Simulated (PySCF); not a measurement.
Someone meant to run HF/6-31G, TDA run with PySCF on HF$_{3}$Si, singlet, geometry from GFN2-xTB.

Here is a job for PySCF.
```python
from pyscf import gto, scf, tdscf

mol = gto.Mole()
mol.atom = '''
    Si    0.06539860   -0.10066120    0.34747042
    F    -0.34845040    1.41762779    0.20424052
    F     1.31445411   -0.28651835   -0.60242681
    F    -1.10322320   -0.91990190   -0.33087686
    H     0.31939493   -0.49161106    1.69698253
'''
mol.basis = '6-31g'
mol.verbose = 4
mol.build()

mf = scf.RHF(mol)
mf.kernel()
td = mf.TDA()
td.nstates = 5
td.analyze()
td.kernel()
```

The log (banner, timings and long lists left out):

```
number of NR cGTOs = 42
basis = 6-31g
ecp = {}

******** <class 'pyscf.scf.hf.RHF'> ********
method = RHF
initial guess = minao
damping factor = 0
level_shift factor = 0
DIIS = <class 'pyscf.scf.diis.CDIIS'>
diis_start_cycle = 1
diis_space = 8
diis_damp = 0
SCF conv_tol = 1e-09
SCF conv_tol_grad = None
SCF max_cycles = 50
direct_scf = True
direct_scf_tol = 1e-13
Set gradient conv threshold to 3.16228e-05
Initial guess from minao.
init E= -588.107595914279
  HOMO = -0.479533864520417  LUMO = 0.104201353335914  gap/eV = 15.88424
cycle= 1 E= -587.743300210927  delta_E= 0.364  |g|= 0.679  |ddm|=  1.9
  HOMO = -0.583143063987922  LUMO = 0.144556710068996  gap/eV = 19.80172
cycle= 2 E= -587.814414430234  delta_E= -0.0711  |g|=  0.4  |ddm|= 0.866
  HOMO = -0.607074147076926  LUMO = 0.146285089810624  gap/eV = 20.49995
cycle= 3 E= -587.838577637458  delta_E= -0.0242  |g|= 0.028  |ddm|= 0.23
  HOMO = -0.59652052082487  LUMO = 0.153561078778628  gap/eV = 20.41076
cycle= 4 E= -587.838964191885  delta_E= -0.000387  |g|= 0.00616  |ddm|= 0.0553
  HOMO = -0.596609048133592  LUMO = 0.153305907715673  gap/eV = 20.40623
cycle= 5 E= -587.838987471531  delta_E= -2.33e-05  |g|= 0.00129  |ddm|= 0.0137
  HOMO = -0.596519355174288  LUMO = 0.15332473929721  gap/eV = 20.40430
cycle= 6 E= -587.838988519892  delta_E= -1.05e-06  |g|= 0.000183  |ddm|= 0.00275
  HOMO = -0.596471518426492  LUMO = 0.15333771894123  gap/eV = 20.40335
cycle= 7 E= -587.838988540653  delta_E= -2.08e-08  |g|= 2.07e-05  |ddm|= 0.000465
  HOMO = -0.596469079132762  LUMO = 0.15333666343646  gap/eV = 20.40325
cycle= 8 E= -587.838988540888  delta_E= -2.35e-10  |g|= 2.84e-06  |ddm|= 5.16e-05
  HOMO = -0.5964689712539  LUMO = 0.153336590000514  gap/eV = 20.40325
Extra cycle  E= -587.838988540893  delta_E= -4.55e-12  |g|= 1.11e-06  |ddm|= 4e-06
converged SCF energy = -587.838988540893
Traceback (most recent call last):
  File "input.py", line 19, in <module>
  File "site-packages/pyscf/tdscf/rhf.py", line 416, in analyze
TypeError: unsupported operand type(s) for *: 'NoneType' and 'float'
```

**Question.** What went wrong, and how is it mended?

**Answer.** td.analyze() was called ahead of td.kernel(). The run stops with an error: `TypeError: unsupported operand type(s) for *: 'NoneType' and 'float'`. Mend: kernel first.
```diff
 td.nstates = 5
+td.kernel()
 td.analyze()
-td.kernel()
```
The mended run converges to -587.83899 Eh.
